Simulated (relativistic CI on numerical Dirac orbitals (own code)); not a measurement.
Level scheme of Db⁶⁶⁺

Method of calculation: Dirac-Coulomb-Breit CI, separate exchange-only KLI orbitals for each configuration, model QED, unscaled Slater integrals (own radial code, finite nucleus).

Configurations in the expansion (outside the closed core [Ar] 3d10): 4s2 4p6 4d3, 4s2 4p6 4d2 4f, 4s2 4p5 4d4, 4s2 4p5 4d3 4f, 4s 4p6 4d4, 4s 4p6 4d3 4f, 4s2 4p6 4d 4f 5s, 4s2 4p6 4d2 5s, 4s2 4p6 4d2 5p, 4s2 4p5 4d3 5s, 4s2 4p6 4d2 5f, 4p6 4d4 4f, 4s2 4p6 4d 5s 5p, 4s 4p6 4d2 4f 5s, 4s2 4p6 4d2 6s, 4s2 4p6 4d2 6p, 4s2 4p6 4d2 6f, 4s2 4p6 4d2 7p, 4s2 4p6 4d 4f2, 4s2 4p6 4f3, 4s2 4p5 4d 4f3, 4s 4p6 4d 4f3, 4s2 4p6 4f2 5s, 4p6 4d5, 4p5 4d6, 4p5 4d5 4f, 4s2 4p6 4d 5s2, 4s2 4p6 4f 5s2, 4s2 4p5 4d 4f 5s2, 4s 4p6 4d 4f 5s2. Double excitations out of closed p, d and f shells are left out; levels of such configurations are missing from the list, as are those of other unlisted configurations, and high levels can miss mixing partners. These lack a partner that the ground configuration has and come out too high: 4s2 4p6 4d2 5p, 4s2 4p5 4d3 5s, 4s2 4p6 4d2 5f, 4s2 4p6 4d2 6s, 4s2 4p6 4d2 6p.

The lowest level is 4s2 4p6 4d3 2D_3/2, with 43 % of that term; Hund's rules for 4s2 4p6 4d3 give 4F with J = 3/2, of which the calculation keeps J, while another term leads.

```tsv
No.	Configuration	Term	J	E (10³ cm⁻¹)	%	Landé g	Lifetime (s)	jj configuration (%)
1	4s2 4p6 4d3	2D	3/2	0.0	43	0.760		4d3/2^3 (99)
2	4s2 4p6 4d3	4F	5/2	883.6	77	1.059	6.92e-08	4d3/2^2 4d5/2 (99)
3	4s2 4p6 4d3	4P	3/2	912.2	38	1.147	8.93e-08	4d3/2^2 4d5/2 (99)
4	4s2 4p6 4d3	2H	9/2	937.8	50	1.018		4d3/2^2 4d5/2 (99)
5	4s2 4p6 4d3	2G	7/2	942.1	50	1.026	4.02e-05	4d3/2^2 4d5/2 (99)
6	4s2 4p6 4d3	4P	1/2	943.2	55	1.763	2.41e-07	4d3/2^2 4d5/2 (99)
7	4s2 4p6 4d3	2D	5/2	1074.6	53	1.193	1.11e-06	4d3/2^2 4d5/2 (99)
8	4s2 4p6 4d3	4F	7/2	1814.0	73	1.140	4.17e-08	4d3/2 4d5/2^2 (99)
9	4s2 4p6 4d3	4F	9/2	1843.3	47	1.125	7.01e-08	4d3/2 4d5/2^2 (99)
10	4s2 4p6 4d3	4P	3/2	1867.3	39	1.089	3.90e-08	4d3/2 4d5/2^2 (99)
11	4s2 4p6 4d3	4P	5/2	1883.1	49	1.338	6.54e-08	4d3/2 4d5/2^2 (99)
12	4s2 4p6 4d3	2P	1/2	1884.6	55	1.553	5.68e-08	4d3/2 4d5/2^2 (99)
13	4s2 4p6 4d3	2H	11/2	1892.9	99	1.080	1.88e-07	4d3/2 4d5/2^2 (99)
14	4s2 4p6 4d3	2F	7/2	1938.4	72	1.070	1.48e-07	4d3/2 4d5/2^2 (99)
15	4s2 4p6 4d3	2F	5/2	1942.2	46	1.064	1.13e-07	4d3/2 4d5/2^2 (99)
16	4s2 4p6 4d3	2D	3/2	2055.0	85	0.839	9.02e-08	4d3/2 4d5/2^2 (99)
17	4s2 4p5 4d4	2P°	3/2	2318.6	20	1.377	2.97e-11	4p3/2^3 4d3/2^4 (99)
18	4s2 4p6 4d3	2G	9/2	2775.5	46	1.177	3.75e-08	4d5/2^3 (99)
19	4s2 4p6 4d3	2P	3/2	2846.5	46	1.174	3.64e-08	4d5/2^3 (99)
20	4s2 4p6 4d3	2D	5/2	2900.9	56	1.177	3.36e-08	4d5/2^3 (99)
21	4s2 4p5 4d4	4D°	5/2	3157.8	29	1.452	3.24e-11	4p3/2^3 4d3/2^3 4d5/2 (98)
22	4s2 4p5 4d4	4P°	1/2	3206.8	27	1.680	1.82e-11	4p3/2^3 4d3/2^3 4d5/2 (99)
23	4s2 4p5 4d4	2D°	3/2	3214.3	26	1.292	3.65e-11	4p3/2^3 4d3/2^3 4d5/2 (99)
24	4s2 4p5 4d4	2F°	7/2	3215.3	25	1.201	3.75e-11	4p3/2^3 4d3/2^3 4d5/2 (98)
25	4s2 4p5 4d4	4F°	9/2	3217.3	26	1.172	3.90e-11	4p3/2^3 4d3/2^3 4d5/2 (98)
26	4s2 4p5 4d4	2H°	11/2	3245.3	31	1.130	7.15e-11	4p3/2^3 4d3/2^3 4d5/2 (99)
27	4s2 4p5 4d4	2G°	7/2	3260.9	21	1.100	2.36e-11	4p3/2^3 4d3/2^3 4d5/2 (98)
28	4s2 4p5 4d4	2F°	5/2	3287.6	24	1.034	2.09e-11	4p3/2^3 4d3/2^3 4d5/2 (97)
29	4s2 4p5 4d4	4D°	3/2	3318.8	21	1.365	2.22e-11	4p3/2^3 4d3/2^3 4d5/2 (97)
30	4s2 4p5 4d4	4D°	5/2	3330.8	22	1.200	1.30e-11	4p3/2^3 4d3/2^3 4d5/2 (96)
```

Energies count from the lowest computed level; ° marks odd parity; lifetimes are radiative, by E1, M1, E2, M2, E3 decay to levels of this space only; some are left blank where a channel outside the calculation adds to the decay or the decay crosses a small, uncertain gap. Filled j subshells are mostly left out of the jj labels.

The mean weight of the leading LS term, summed over parents, in these 30 levels is 45 %, and that of the leading jj configuration (from the same eigenvectors) 99 %, so jj coupling describes them better and the LS labels are nominal.

At this charge energies of transitions that change n are usually good to better than 1 %, and those within a shell (Δn = 0) to a few per cent.

LS names give the leading component of a level, which can be under half, so a name can repeat, a term be missing and a line seem to break the LS rules.

Timing: the run behind this took 21 s of wall time on one thread of Arm Neoverse N1. The host was shared, so the time is rough.
